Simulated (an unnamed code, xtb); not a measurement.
One start, two levels: Au2Cl2, start arrangement: twisted.

```xyz
4

Au     0.1404    -1.3987    -0.7065
Au     0.9809     0.3830     1.1689
Cl    -0.2278    -0.2829    -2.7752
Cl    -0.8935     1.2986     2.3128
```
Charge 0, spin multiplicity 1.

With GFN2-xTB in xtb the first stationary point (very flat minimum (lowest mode 5i cm⁻¹; its symmetry is not resolved)) lies 4.80 kcal/mol below the start; the network of the start is kept, and the end is a trans-bent chain Cl–Au–Au–Cl; point group C2h.

What does PBE0-D3(BJ)/def2-TZVP with def2 ECPs, restricted (unnamed code) give from the same start?

The same connectivity: the first stationary point (very flat minimum (lowest mode 15 cm⁻¹; its symmetry is not resolved)) lies 14.1 kcal/mol below the start; the network of the start is kept, and the end is a trans-bent chain Cl–Au–Au–Cl; point group C2h.
Bond lengths (Å): Au1–Au2 2.574, Au1–Cl3 2.214, Au2–Cl4 2.214; angles (°): Au2–Au1–Cl3 130.7, Au1–Au2–Cl4 130.7. Spin–orbit coupling is left out, which matters for heavy atoms.
PBE0-D3(BJ): Another start of this set ends 15.8 kcal/mol lower at this level (planar, 4 bonds (1 Au with 2 neighbours, 1 Au with 3 neighbours, 1 Cl with 1 neighbour, 1 Cl with 2 neighbours); Cs). Bonds are judged by distance (1.2 times the sum of covalent radii, 1.32 for bridging hydrogen, 1.5 where pieces are held stiffly; atoms across a flat four-ring of two O, N, S or halogen bridges, and doubly bridged s-block atoms, are not joined).
